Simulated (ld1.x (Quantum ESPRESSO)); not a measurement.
**Be (Z = 4): RRKJ pseudisation with LDA (PZ), scalar-relativistic reference atom.**

Input for ld1.x (Quantum ESPRESSO) 7.5:

```
&input
   title='Be', zed=4., rel=1, dft='PZ', iswitch=3,
   config='[He] 2s2 2p0 3d-2',
   nld=3, rlderiv=2.95, eminld=-10.0, emaxld=5.0, deld=0.04
 /
 &inputp
   pseudotype=2, tm=.false., rho0=0.001, lloc=2,
   nlcc=.false.,
   file_pseudopw='Be.UPF', file_wfcaegen='ae.wfc', file_wfcncgen='nc.wfc', file_beta='beta', file_chi='chi'
 /
3
1S  1  0   2.00   0.00  0.45  0.45  0.0
2P  2  1   0.00   0.00  2.60  2.60  0.0
3D  3  2  -2.00   0.10  2.70  2.70  0.0
 &test
   configts(1)='1s2 2s2 2p0'
 /
```

Command:

```bash
ld1.x < Be.in > Be.out
```

The program printed (shortened: banner, matrices, multipoles, cross overlaps and the repeated all-electron block are left out):

```
[... start of the log left out ...]

     s(1S/1S) =  1.000000  <r> =   0.4250  <r2> =    0.2465  r(max) =   0.2695
     s(2S/2S) =  1.000000  <r> =   2.6188  <r2> =    8.2506  r(max) =   2.0415
     s(2P/2P) =  1.000000  <r> =   3.1841  <r2> =   12.9147  r(max) =   2.2846

     ------------------------ End of All-electron run ------------------------

     --------------------- Generating NC pseudopotential ---------------------

      Generating local pot.: lloc=2, matching radius rcloc =   2.7000

      Wfc   1S  rcut= 0.456  Estimated cut-off energy=      225.85 Ry
      Using 4 Bessel functions for this wfc, rho(0) = 0.001
      This function has    0 nodes for 0 < r <    0.456

      Wfc   2P  rcut= 2.621  Estimated cut-off energy=       25.39 Ry
      This function has    0 nodes for 0 < r <    2.621

     ------------------- End of pseudopotential generation -------------------

     Computing logarithmic derivative in   2.95198

       Warning: n=1, l=0 expected 0 nodes, found 1
       Setting wfc to zero for this iteration
       (This warning will only be printed once per wavefunction)

       Warning: n=2, l=0 expected 1 nodes, found 2
       Setting wfc to zero for this iteration
       (This warning will only be printed once per wavefunction)

 %%%%%%%%%%%%%%%%%%%%%%%%%%%%%%%%%%%%%%%%%%%%%%%%%%%%%%%%%%%%%%%%%%%%%%%%%%%%%%
     Error in routine run_pseudo (1):
     Errors in PS-KS equation
 %%%%%%%%%%%%%%%%%%%%%%%%%%%%%%%%%%%%%%%%%%%%%%%%%%%%%%%%%%%%%%%%%%%%%%%%%%%%%%

     stopping ...
```

The run stopped because the pseudo-atom solver did not find the valence states with the expected number of nodes, which is the usual sign of a ghost state.

The run took about 0.88 s on one core of a shared server CPU.
